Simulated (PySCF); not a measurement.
These 2 structures share the formula C2H10BN. Theory: PySCF 2.14.0, PBE0-D3(BJ)/def2-SVP geometry optimisation, gas phase. Energies are electronic, without zero-point or thermal terms, for one conformer each. No frequencies were run at this level. Point groups hold within 0.08 Å.

Question: Order them by energy at this level, lowest first, and give relative energies in kJ/mol.
A. `C[BH-](C)[NH3+]`
B. `[CH3:1][CH2:2][BH2-:3][NH3+:4]` with C1–C2–B3–N4 -62°

Answer: A (0.0), B (36.6).

```csv
SMILES,E (Eh),E rel (kJ/mol),dipole (D),point group,"A, B, C (MHz)"
C[BH-](C)[NH3+],-161.54534,0.0,5.04,Cs,"7010, 6767, 3990"
CC[BH2-][NH3+],-161.53139,36.6,5.13,C1,"11999, 4462, 3759"
```

Question: How do the relative energies change in single points at PBE/pcSseg-2 (no added dispersion term) on the same geometries?

Answer: 
```tsv
SMILES	PBE0-D3(BJ)/def2-SVP (kJ/mol)	PBE/pcSseg-2 (kJ/mol)	shift
C[BH-](C)[NH3+]	0.0	0.0	0.0
CC[BH2-][NH3+]	36.6	38.7	+2.1
```

Each column counts from its own lowest isomer. The order is unchanged; the largest shift is 2.1 kJ/mol.

Wall times with 14 atoms in the input: PBE0-D3(BJ)/def2-SVP geometry optimisation (2 runs), 13 to 14 s each; PBE/pcSseg-2 NMR shielding (2 runs), 44 to 47 s each. They ran on one thread (processor not recorded). Each time covers all that its run computed.
